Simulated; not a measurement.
The numbers below are computed, except where a source is named.
All-electron atom: Ac39+ in [Kr] 4d10 4f4. Level of theory: scalar-relativistic Kohn-Sham, PBE, spin-unpolarised, spherical densities, point nucleus (a radial shooting solver on a logarithmic mesh with Libxc functionals).

Unscreened Slater integrals over Kohn-Sham orbitals (eV).

| integral | value |
|---|---|
| F0(4f,4f) | 76.179 |
| F2(4f,4f) | 40.642 |
| F4(4f,4f) | 26.599 |
| F6(4f,4f) | 19.487 |
| F0(4f,4d) | 72.759 |
| F2(4f,4d) | 36.346 |
| F4(4f,4d) | 23.627 |
| G1(4f,4d) | 37.521 |
| G3(4f,4d) | 25.839 |
| G5(4f,4d) | 18.972 |
| F0(4f,4p) | 73.093 |
| F2(4f,4p) | 37.003 |
| G2(4f,4p) | 29.582 |
| G4(4f,4p) | 21.667 |
| F0(4f,4s) | 75.334 |
| G3(4f,4s) | 26.914 |
| F0(4d,4d) | 70.949 |
| F2(4d,4d) | 36.206 |
| F4(4d,4d) | 24.616 |
| F0(4d,4p) | 71.171 |
| F2(4d,4p) | 36.527 |
| G1(4d,4p) | 45.620 |
| G3(4d,4p) | 29.143 |
| F0(4d,4s) | 73.040 |
| G2(4d,4s) | 36.497 |
| F0(4p,4p) | 71.576 |
| F2(4p,4p) | 37.321 |
| F0(4p,4s) | 73.431 |
| G1(4p,4s) | 49.345 |
| F0(4s,4s) | 75.519 |

Derived for the open shells (J is the average intra-shell exchange parameter used in DFT+U). 4f: F4/F2 = 0.654, F6/F2 = 0.479, J = (286 F2 + 195 F4 + 250 F6)/6435 = 3.369 eV.

Run time: the run behind this needed 0.13 s (wall time) on one thread (processor not recorded).
